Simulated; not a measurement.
Results of a calculation; reference values are marked as such.
As0.75+, 32.25 electrons, occupied as [Ar] 3d10 4s2 4p(up 2, down 0.25) (fractional occupations, a model configuration). Level of theory: non-relativistic Kohn-Sham, LDA (Slater exchange, Perdew-Wang correlation), spin-polarised, spherical densities, point nucleus (a radial shooting solver on a logarithmic mesh with Libxc functionals).

Local quantities along the radius. ELF = 1/(1 + alpha^2) is the electron localisation function; alpha = (tau - tau_W)/tau_unif compares the Pauli kinetic energy density with that of the uniform gas (summed over spins).

r (bohr)	ELF	alpha
0.003011	1.000	0.01845
0.003952	1.000	0.02006
0.005187	1.000	0.02240
0.006808	0.999	0.02588
0.008937	0.999	0.03132
0.01173	0.998	0.04026
0.0154	0.997	0.05598
0.02021	0.993	0.08614
0.02653	0.978	0.1502
0.03482	0.917	0.3008
0.0457	0.695	0.6628
0.05999	0.370	1.304
0.07874	0.305	1.509
0.1034	0.529	0.9433
0.1367	0.761	0.5600
0.1795	0.764	0.5557
0.2356	0.457	1.091
0.3093	0.242	1.768
0.4059	0.525	0.9508
0.5328	0.761	0.5610
0.6993	0.738	0.5954
0.918	0.479	1.043
1.205	0.203	1.984
1.582	0.347	1.373
2.076	0.720	0.6243
2.725	0.735	0.6012
3.577	0.457	1.089
4.695	0.103	2.956
6.162	0.007	12.10
8.088	0.000	85.09

On this mesh the ELF has minima near r = 0.069, 0.31, 1.2 bohr, which separate the shells, and maxima near 0.16 (0.79), 0.61 (0.77), 2.4 (0.77).

Cost: the run behind this took 0.14 s (wall time) on one thread of AMD EPYC 7R43. The host was shared with other jobs.
